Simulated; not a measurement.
The radon ion Rn+, configuration [Xe] 4f14 5d10 6s1.5 6p5 6d0.5 (fractional occupations, a model configuration). Calculated with a radial shooting solver on a logarithmic mesh with Libxc functionals: Dirac Kohn-Sham, PBE, spin-unpolarised, spherical densities, finite nucleus; open shells fill j = l - 1/2 first; Fermi nuclear charge, rms radius 5.6915 fm.

Unscreened Slater integrals over Kohn-Sham orbitals (eV). Large and small components are both included. Empty in this configuration: 6d5/2.

integral,value
"F0(6d3/2,6d3/2)",5.9486
"F2(6d3/2,6d3/2)",3.0728
"F0(6d3/2,6p3/2)",7.2126
"F2(6d3/2,6p3/2)",3.1299
"G1(6d3/2,6p3/2)",3.2616
"G3(6d3/2,6p3/2)",2.0135
"F0(6d3/2,6p1/2)",7.3708
"G1(6d3/2,6p1/2)",2.5398
"F0(6d3/2,6s1/2)",7.5214
"G2(6d3/2,6s1/2)",1.3055
"F0(6d3/2,6d5/2)",5.8313
"F2(6d3/2,6d5/2)",3.0100
"G2(6d3/2,6d5/2)",3.0063
"G4(6d3/2,6d5/2)",1.9631
"F0(6p3/2,6p3/2)",10.255
"F2(6p3/2,6p3/2)",5.5769
"F0(6p3/2,6p1/2)",10.835
"G2(6p3/2,6p1/2)",5.6620
"F0(6p3/2,6s1/2)",11.445
"G1(6p3/2,6s1/2)",6.7455
"F0(6p3/2,6d5/2)",6.9881
"F2(6p3/2,6d5/2)",2.9336
"G1(6p3/2,6d5/2)",2.9228
"G3(6p3/2,6d5/2)",1.8105
"F0(6p1/2,6p1/2)",11.569
"F0(6p1/2,6s1/2)",12.366
"G1(6p1/2,6s1/2)",8.3389
"F0(6p1/2,6d5/2)",7.1279
"G3(6p1/2,6d5/2)",1.3991
"F0(6s1/2,6s1/2)",13.405
"F0(6s1/2,6d5/2)",7.2606
"G2(6s1/2,6d5/2)",1.0978
"F0(6d5/2,6d5/2)",5.7218
"F2(6d5/2,6d5/2)",2.9581
"F4(6d5/2,6d5/2)",1.9316

The calculation behind this took 0.17 s on one thread (processor not recorded).
